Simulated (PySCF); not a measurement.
**Ds⁷³⁺ (darmstadtium, charge +73) across methods**

[Kr] 4d1, 2D determinant. Calculation: PySCF 2.14, in an even-tempered Gaussian basis (17 s from 14 bohr⁻², ratio 2.5; 11 p from 18 bohr⁻², ratio 2.5; 8 d from 18 bohr⁻², ratio 2.5; 4 f from 71 bohr⁻², ratio 2.7; 3 g from 110 bohr⁻², ratio 2.7); the non-relativistic Hamiltonian (point nucleus). The B2PLYP total includes its PT2 part (frozen core); its orbital energies are those of the SCF part.

```
method   E (hartree)  mean ε 4p α (eV)  mean ε 4p β (eV)  mean ε 4d α (eV)  Σ⟨r²⟩ (bohr²)   ⟨S²⟩
   LDA     -34321.61           -5666.6           -5662.3           -5400.8          1.020  0.750
  PBE0     -34335.21           -5679.8           -5673.7           -5413.1          1.020  0.750
r2SCAN     -34335.63           -5671.5           -5665.8           -5402.9          1.021  0.750
B2PLYP     -34335.85           -5693.1           -5685.2           -5425.4          1.020  0.750
  TPSS     -34334.97           -5668.4           -5663.4           -5402.2          1.020  0.750
   UHF  -34333.95906           -5715.3           -5704.5           -5445.2          1.021  0.750
   PBE     -34334.88           -5667.3           -5662.6           -5401.9          1.020  0.750
```

A non-relativistic calculation at this Z misses sizeable relativistic shifts. Spin-orbit coupling, absent here, splits the open shell strongly.
